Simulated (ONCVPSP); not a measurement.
**Pseudopotential generation for gold: ONCV, LDA (Perdew-Wang 92), scalar-relativistic.**

| Property | Result |
| --- | --- |
| Element | gold (Au) |
| Generator | ONCVPSP 4.0.1 |
| Type | optimised norm-conserving Vanderbilt (ONCV) |
| Functional | LDA (Perdew-Wang 92) |
| Relativity | scalar-relativistic |
| Frozen core | [Kr] 4d10 |
| Valence charge | 33 |
| Reference configuration | 4f14 5s2 5p6 5d9 6s2 |
| Partial waves | 5s+6s: rc 1.35 bohr, ncon 4, nbas 8, qcut 10.7 1/bohr, 2 projectors; 5p: rc 1.55 bohr, ncon 4, nbas 7, qcut 7.2 1/bohr, 2 projectors, debl 0.5 Ha; 5d: rc 1.70 bohr, ncon 4, nbas 9, qcut 10.1 1/bohr, 1 projector; 4f: rc 0.70 bohr, ncon 3, nbas 7, qcut 27.3 1/bohr, 2 projectors, debl 2.5 Ha |
| Local potential | polynomial inside 0.65 bohr (lpopt 5, dvloc0 1 Ha) |
| Core correction | polynomial model core, fcfact 0.5 |

Is a potential produced?

No. ONCVPSP 4.0.1 stopped with "ERROR pspot: first pseudo wave function has node, program will stop": the optimised pseudo-wave of the first projector has a node, so the radial equation cannot be inverted for a potential. It happened in the s channel.

Time and hardware: the ONCVPSP run behind this lasted 0.17 s of wall time on one thread (processor not recorded).
